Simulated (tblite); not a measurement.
A geometry optimisation, step by step.

Compound: C₇H₁₃B₃.
Numbering: `[BH2:1][C:2]1=[CH:3][C@@H:4]2[CH2:5][CH2:6][BH:7][C@H:8]1[C@H:9]2[BH2:10]` (hydrogens: H11, H12 on B1; H13 on C3; H14 on C4; H15, H16 on C5; H17, H18 on C6; H19 on B7; H20 on C8; H21 on C9; H22, H23 on B10)

Computed with GFN2-xTB (tblite), gas phase: L-BFGS steps from a force-field or distance-geometry start until the largest atomic force falls under 0.01 eV/Å. 5 of its 120 geometries are shown.

Step 0: E = -686.5336 eV, largest atomic force 3.264 eV/Å
```
atom  x, y, z in Å  |  force x, y, z in eV/Å
B1      2.831    0.296   -0.907   -0.825   0.110   0.226
C2      1.352   -0.168   -0.655    3.206  -0.180   0.449
C3      0.424   -0.277   -1.575   -1.142   0.421  -1.599
C4     -0.910   -0.388   -0.877    0.143  -2.175  -1.525
C5     -1.358    0.963   -0.516   -1.854   2.280  -1.420
C6     -0.532    1.712    0.465    1.952   0.845   1.700
B7      0.340    0.756    1.399   -1.211  -0.240   0.498
C8      0.782   -0.579    0.690    1.807   1.242   0.583
C9     -0.447   -1.294    0.241   -1.099  -0.759   0.894
B10    -1.507   -1.665    1.312    0.033  -1.613   0.986
H11     3.042    0.933   -1.870    0.096  -0.220  -0.036
H12     3.647    0.212   -0.076    0.041  -0.103   0.019
H13     0.571   -0.266   -2.660   -0.218   0.401   0.520
H14    -1.660   -0.903   -1.475   -0.291   0.045  -0.235
H15    -2.425    1.070   -0.189    0.634  -0.715  -0.240
H16    -1.299    1.561   -1.468   -0.420  -0.410   0.359
H17     0.223    2.354   -0.051   -0.464  -0.237   0.168
H18    -1.130    2.394    1.085    0.007  -0.050  -0.364
H19     0.216    0.864    2.570    0.568   0.117  -0.173
H20     1.488   -1.201    1.269   -0.264   0.125  -0.300
H21    -0.115   -2.239   -0.236   -0.224   0.160   0.078
H22    -1.344   -1.510    2.479   -0.162   0.421  -0.487
H23    -2.195   -2.597    1.054   -0.314   0.535  -0.100
```

Step 30: E = -687.6014 eV, largest atomic force 0.177 eV/Å
```
atom  x, y, z in Å  |  force x, y, z in eV/Å
B1      2.944    0.247   -0.870   -0.057  -0.019  -0.022
C2      1.484   -0.141   -0.633   -0.063   0.036  -0.076
C3      0.500   -0.080   -1.550   -0.074   0.024  -0.060
C4     -0.835   -0.445   -0.973    0.041  -0.047  -0.043
C5     -1.525    0.837   -0.472    0.005  -0.049  -0.090
C6     -0.612    1.623    0.489   -0.069   0.056  -0.040
B7      0.318    0.730    1.400   -0.020   0.113   0.002
C8      0.865   -0.568    0.693    0.009   0.004  -0.050
C9     -0.419   -1.311    0.237   -0.035  -0.023  -0.063
B10    -1.534   -1.618    1.292   -0.055   0.002   0.000
H11     3.271    0.522   -1.960    0.072   0.001   0.019
H12     3.716    0.270    0.008    0.005   0.007  -0.002
H13     0.597    0.283   -2.563    0.058  -0.093   0.043
H14    -1.495   -0.972   -1.672    0.072   0.062   0.060
H15    -2.450    0.543    0.040    0.154   0.087   0.010
H16    -1.801    1.462   -1.330    0.002  -0.038   0.089
H17     0.082    2.222   -0.116   -0.010  -0.023  -0.007
H18    -1.211    2.355    1.032   -0.081  -0.014   0.077
H19     0.576    1.052    2.493    0.070  -0.015   0.070
H20     1.533   -1.206    1.272   -0.005   0.008   0.027
H21    -0.100   -2.285   -0.167   -0.021  -0.022   0.009
H22    -1.320   -1.524    2.435    0.003  -0.059   0.054
H23    -2.588   -1.972    0.927   -0.001  -0.001  -0.008
```

Step 60: E = -687.6390 eV, largest atomic force 0.057 eV/Å
```
atom  x, y, z in Å  |  force x, y, z in eV/Å
B1      2.947    0.211   -0.843    0.022  -0.012   0.014
C2      1.472   -0.135   -0.638    0.011  -0.015   0.014
C3      0.494   -0.094   -1.562    0.011  -0.009   0.000
C4     -0.840   -0.434   -0.975   -0.011   0.002   0.019
C5     -1.530    0.849   -0.477    0.000   0.014   0.005
C6     -0.662    1.649    0.509    0.012   0.023  -0.011
B7      0.378    0.815    1.353   -0.016   0.008   0.023
C8      0.842   -0.542    0.697   -0.019   0.016   0.010
C9     -0.433   -1.296    0.235    0.010   0.002   0.019
B10    -1.537   -1.676    1.276   -0.027   0.002   0.005
H11     3.369    0.379   -1.924   -0.044   0.004   0.008
H12     3.666    0.292    0.076    0.014   0.010   0.005
H13     0.616    0.197   -2.592    0.014   0.018  -0.015
H14    -1.507   -0.954   -1.668    0.003  -0.005  -0.026
H15    -2.454    0.555    0.025    0.011  -0.016   0.011
H16    -1.805    1.473   -1.331    0.002   0.007  -0.019
H17    -0.035    2.349   -0.059   -0.014   0.011  -0.010
H18    -1.311    2.287    1.115    0.013  -0.022   0.006
H19     0.817    1.240    2.353    0.012  -0.007  -0.029
H20     1.513   -1.162    1.293   -0.035  -0.009  -0.031
H21    -0.098   -2.271   -0.162   -0.015  -0.012   0.015
H22    -1.266   -1.882    2.397    0.013   0.005  -0.055
H23    -2.642   -1.825    0.913    0.033  -0.017   0.041
```

Step 89: E = -687.6463 eV, largest atomic force 0.031 eV/Å
```
atom  x, y, z in Å  |  force x, y, z in eV/Å
B1      2.945    0.208   -0.798   -0.016  -0.021   0.009
C2      1.469   -0.145   -0.611   -0.021   0.001   0.002
C3      0.502   -0.091   -1.547   -0.008   0.000  -0.014
C4     -0.844   -0.429   -0.984    0.009  -0.003  -0.015
C5     -1.538    0.852   -0.483    0.007   0.006   0.003
C6     -0.670    1.654    0.502    0.016   0.024  -0.004
B7      0.420    0.841    1.302   -0.001   0.008   0.005
C8      0.810   -0.563    0.708    0.011   0.006   0.011
C9     -0.459   -1.302    0.224    0.005   0.002  -0.011
B10    -1.545   -1.698    1.276   -0.006  -0.013  -0.006
H11     3.361    0.388   -1.877    0.001   0.010  -0.015
H12     3.663    0.286    0.122   -0.001   0.002   0.009
H13     0.642    0.207   -2.574    0.003   0.010   0.001
H14    -1.500   -0.936   -1.697    0.006  -0.006   0.000
H15    -2.459    0.548    0.018   -0.002   0.001   0.007
H16    -1.816    1.477   -1.337    0.000  -0.008  -0.006
H17    -0.095    2.404   -0.057   -0.028   0.005   0.013
H18    -1.326    2.240    1.152    0.027  -0.008  -0.002
H19     0.985    1.337    2.201   -0.009   0.001  -0.011
H20     1.462   -1.193    1.312    0.018  -0.010   0.008
H21    -0.128   -2.279   -0.174   -0.005  -0.009   0.004
H22    -1.218   -1.958    2.368   -0.022   0.000   0.011
H23    -2.667   -1.821    0.964    0.017   0.003   0.001
```

Step 119: E = -687.6488 eV, largest atomic force 0.010 eV/Å
```
atom  x, y, z in Å  |  force x, y, z in eV/Å
B1      2.943    0.209   -0.772    0.005   0.000   0.001
C2      1.467   -0.148   -0.590    0.001  -0.001  -0.003
C3      0.505   -0.089   -1.532   -0.001   0.004  -0.001
C4     -0.842   -0.434   -0.979   -0.003   0.000   0.003
C5     -1.540    0.846   -0.477    0.001   0.002   0.000
C6     -0.669    1.657    0.499    0.004  -0.003   0.002
B7      0.475    0.863    1.244    0.008   0.002   0.006
C8      0.802   -0.581    0.722    0.000   0.003   0.000
C9     -0.466   -1.311    0.230    0.005  -0.002   0.000
B10    -1.570   -1.706    1.264    0.005  -0.001  -0.002
H11     3.352    0.432   -1.847    0.001  -0.005   0.005
H12     3.665    0.252    0.147    0.003  -0.001  -0.001
H13     0.651    0.217   -2.555   -0.002   0.003  -0.005
H14    -1.492   -0.940   -1.698   -0.004  -0.001   0.000
H15    -2.457    0.536    0.029    0.002   0.001  -0.005
H16    -1.825    1.464   -1.332   -0.004   0.001   0.002
H17    -0.171    2.465   -0.048   -0.001   0.004   0.003
H18    -1.320    2.174    1.209   -0.003  -0.005  -0.005
H19     1.133    1.408    2.046   -0.004   0.006   0.001
H20     1.451   -1.208    1.331   -0.005   0.000  -0.004
H21    -0.140   -2.290   -0.167   -0.002  -0.007  -0.001
H22    -1.277   -1.948    2.370   -0.002   0.004   0.002
H23    -2.680   -1.843    0.918   -0.004  -0.005   0.003
```

Q: Summarise the path.

A: The energy falls by 25.72 kcal/mol from step 0 to step 119; nine tenths of that is first reached at step 21. It falls at every step. The largest force goes from 3.264 to 0.010 eV/Å. Among the bonds C4–C5 changes most, from 1.468 to 1.542 Å; the atoms move by 0.434 Å rms after alignment.

Q: Follow the three bonds and two angles with the largest change from start to end.

A: 
| step | E above end (kcal/mol) | largest force (eV/Å) | C4–C5 (Å) | C5–C6 (Å) | C8–C9 (Å) | C4–C5–H15 (°) | C2–C8–B7 (°) |
| --- | --- | --- | --- | --- | --- | --- | --- |
| 0 | 25.72 | 3.264 | 1.468 | 1.485 | 1.491 | 116.8 | 105.9 |
| 5 | 8.92 | 0.382 | 1.549 | 1.549 | 1.561 | 110.9 | 113.6 |
| 10 | 6.66 | 0.347 | 1.550 | 1.548 | 1.560 | 107.8 | 111.8 |
| 16 | 4.18 | 0.334 | 1.537 | 1.544 | 1.557 | 108.7 | 111.5 |
| 21 | 2.43 | 0.239 | 1.541 | 1.542 | 1.555 | 110.6 | 109.1 |
| 26 | 1.49 | 0.166 | 1.539 | 1.544 | 1.555 | 108.6 | 107.6 |
| 31 | 1.02 | 0.116 | 1.539 | 1.540 | 1.552 | 108.1 | 107.6 |
| 36 | 0.77 | 0.069 | 1.539 | 1.539 | 1.555 | 107.6 | 107.5 |
| 41 | 0.66 | 0.055 | 1.541 | 1.541 | 1.554 | 107.4 | 107.5 |
| 47 | 0.54 | 0.084 | 1.542 | 1.540 | 1.553 | 107.1 | 107.4 |
| 52 | 0.41 | 0.077 | 1.540 | 1.540 | 1.553 | 107.3 | 107.1 |
| 57 | 0.28 | 0.065 | 1.540 | 1.538 | 1.551 | 107.4 | 105.2 |
| 62 | 0.19 | 0.046 | 1.541 | 1.539 | 1.551 | 107.7 | 104.5 |
| 67 | 0.14 | 0.039 | 1.541 | 1.540 | 1.549 | 107.5 | 103.0 |
| 72 | 0.11 | 0.041 | 1.540 | 1.539 | 1.549 | 107.3 | 102.6 |
| 78 | 0.09 | 0.024 | 1.540 | 1.539 | 1.549 | 107.3 | 102.2 |
| 83 | 0.08 | 0.025 | 1.541 | 1.539 | 1.548 | 107.4 | 101.8 |
| 88 | 0.06 | 0.030 | 1.540 | 1.539 | 1.547 | 107.3 | 101.2 |
| 93 | 0.04 | 0.023 | 1.541 | 1.538 | 1.546 | 107.2 | 99.8 |
| 98 | 0.03 | 0.020 | 1.542 | 1.539 | 1.545 | 107.2 | 99.1 |
| 103 | 0.02 | 0.019 | 1.541 | 1.539 | 1.545 | 107.3 | 98.1 |
| 109 | 0.01 | 0.015 | 1.541 | 1.539 | 1.544 | 107.2 | 97.5 |
| 114 | 0.01 | 0.015 | 1.542 | 1.539 | 1.543 | 107.2 | 96.7 |
| 119 | 0.00 | 0.010 | 1.542 | 1.539 | 1.543 | 107.2 | 96.6 |

The cost below is that of the whole relaxation. On an Arm Neoverse V1 with one thread, no GPU, on a shared host, this took 1.1 s of wall time.
